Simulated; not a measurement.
Effect of the nuclear size on neutral meitnerium, [Rn] 5f14 6d7 7s2. All-electron calculation, Dirac Kohn-Sham, BLYP, spin-unpolarised, spherical densities, finite nucleus; open shells are shared between the two j in proportion to 2j + 1; Fermi nuclear charge, rms radius 6.02 fm. Program: a radial shooting solver on a logarithmic mesh with Libxc functionals. The rms radius is varied about that value; shifts are against it.

rms radius (fm),total energy shift (eV),density at nucleus (e/bohr^3),1s1/2 shift (meV),2s1/2 shift (meV),6s1/2 shift (meV),6p1/2 shift (meV),7s1/2 shift (meV),6d5/2 shift (meV),7p1/2 (empty) shift (meV)
4.8398,-728,3.23e+07,-263000,-54100,-245,-24.5,-23.1,9.87,1.44
5.6765,-214,2.815e+07,-77400,-15900,-72.1,-7.24,-6.77,2.90,0.421
6.0196,0,2.675e+07,0.000,0.000,0.000,0.000,0.000,0.000,0.000
6.3868,231,2.542e+07,83500,17100,77.7,7.85,7.29,-3.13,-0.453
7.1874,741,2.295e+07,268000,54900,249,25.3,23.3,-10.1,-1.45

Slopes of the eigenvalues against <r^2> in GHz/fm^2, as finite differences over the two radii next to the reference (eigenvalue slopes, not the field-shift constants of lines): 1s1/2 4540000, 2s1/2 932000, 6s1/2 4230, 6p1/2 426, 7s1/2 397, 6d5/2 -170, 7p1/2 (empty) -24.7.

Time and hardware: 5 timed runs behind this needed 0.22 to 0.24 s of wall time each (median 0.23 s), on one thread (processor not recorded).
